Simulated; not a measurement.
Question: The mean radii <r> (bohr) of the occupied orbitals of an atom or ion are listed with their occupations. Method: scalar-relativistic Kohn-Sham, PBE, spin-unpolarised, spherical densities, point nucleus; computed with a radial shooting solver on a logarithmic mesh with Libxc functionals.

| orbital | occ. | <r> |
|---|---|---|
| 1s | 2 | 0.01550 |
| 2s | 2 | 0.06391 |
| 2p | 4 | 0.05793 |

Name the element and its charge.

Answer: Z = 84, polonium, charge +76: Po76+ in [He] 2s2 2p4. The 1s radius gives Z: for a bare nucleus <r> = (2 gamma + 1)/(2Z) with gamma = sqrt(1 - (Z/c)^2), 0.01536 bohr for Z = 84, and screening makes it slightly larger (0.01550 here). The occupations add up to 8, and the charge is Z minus that.

Time and hardware: the run behind this took 0.04 s on one thread (processor not recorded).
